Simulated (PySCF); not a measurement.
One of the candidates below gave these computed data.

All candidates are C3H10Si2.

| technique | computed result |
| --- | --- |
| NMR, other nuclei | isotropic shieldings of nuclei other than C and H, by class: 410 (1 Si), 470 (1 Si) ppm [GIAO PBE0/pcSseg-1] |
| 13C NMR | chemical shifts (computed TMS as zero) by class: 5.8 (2 C), -6.6 (1 C) ppm [GIAO PBE0/pcSseg-1] |
| 1H NMR | chemical shifts (computed TMS as zero) by class: 3.80 (2 H), 3.44 (3 H), 0.74 (2 H), 0.22 (2 H), -0.35 (1 H) ppm [GIAO PBE0/pcSseg-1] |
| Rotational structure | rotational constants A, B, C: 7.134, 1.433, 1.296 GHz [GFN2-xTB] |
| Dipole | 0.84 D [PBE0/pcSseg-1] |

Gas-phase values; electronic properties from PySCF, density fitting. Levels stand in brackets. One conformer (not necessarily the lowest) at the GFN2-xTB geometry, without solvent, vibrations or thermal averaging. Each NMR value is the plain mean over a class of atoms that symmetry, rotation or inversion makes alike.

Task: Which candidate is it?
A. `CC1[SiH2]C[SiH2]1`
B. `[SiH3][SiH2]C1CC1`
C. `C[SiH]1C[SiH2]C1`
D. `C1C[SiH2][SiH2]C1`

Result: B. It is `[SiH3][SiH2]C1CC1`. Numbering: `[SiH3:1][SiH2:2][CH:3]1[CH2:4][CH2:5]1`. Its formula, C3H10Si2, gives 1 degree of unsaturation: 1 ring and 0 π bonds in the structure found. 3 carbons fall into 2 classes; from least to most shielded: three-membered-ring carbon [C4/C5] (5.8 ppm, 2 C), ring sp3 carbon bound to silicon [C3] (-6.6 ppm). Hydrogen classes from least to most shielded: 2 H on an SiH2 silicon, Si2 (3.80 ppm, a mean of values up to 1.1 ppm apart in this geometry), 3 H on an SiH3 silicon, Si1 (3.44 ppm), 2 H on 2 three-membered-ring carbons, C4/C5 (0.74 ppm), 2 H on 2 three-membered-ring carbons, C4/C5 (0.22 ppm), 1 H on an sp3 carbon bound to silicon, C3 (-0.35 ppm). The other shieldings belong to: 410 ppm, SiH2 silicon [Si2]; 470 ppm, SiH3 silicon [Si1]. The optimised geometry has point group C1 and is an asymmetric top.

The others, at the same levels:
- `C1C[SiH2][SiH2]C1` fails: its computed 13C shifts are 28.9 (1 C), 14.5 (2 C) ppm, 1H shifts are 3.80 (4 H), 1.77 (2 H), 1.05 (4 H) ppm and rotational constant A is 3.594 GHz (against 7.134 GHz).
- `CC1[SiH2]C[SiH2]1` fails: it has 3 carbon classes against 2; its computed 13C shifts are 17.4 (1 C), 12.4 (1 C), -10.4 (1 C) ppm, 1H shifts are 4.93 (2 H), 4.63 (2 H), 1.52 (1 H), 1.34 (3 H), 0.47 (1 H), 0.43 (1 H) ppm and rotational constant A is 3.494 GHz (against 7.134 GHz).
- `C[SiH]1C[SiH2]C1` fails: its computed 13C shifts are 0.1 (1 C), -1.3 (2 C) ppm, 1H shifts are 5.19 (1 H), 4.87 (1 H), 4.86 (1 H), 0.71 (2 H), 0.41 (2 H), 0.35 (3 H) ppm and rotational constant A is 5.608 GHz (against 7.134 GHz).

Each candidate is one conformer, not necessarily the lowest. The conformers computed, where there is a choice (atom-mapped SMILES and torsion angles):
- `[SiH3:1][SiH2:2][CH:3]1[CH2:4][CH2:5]1`: Si1–Si2–C3–C4 -89°

Cost: 7 timed runs behind this (inputs of 15 atoms) needed 14 to 32 s of wall time each (median 23 s), on one thread (processor not recorded).
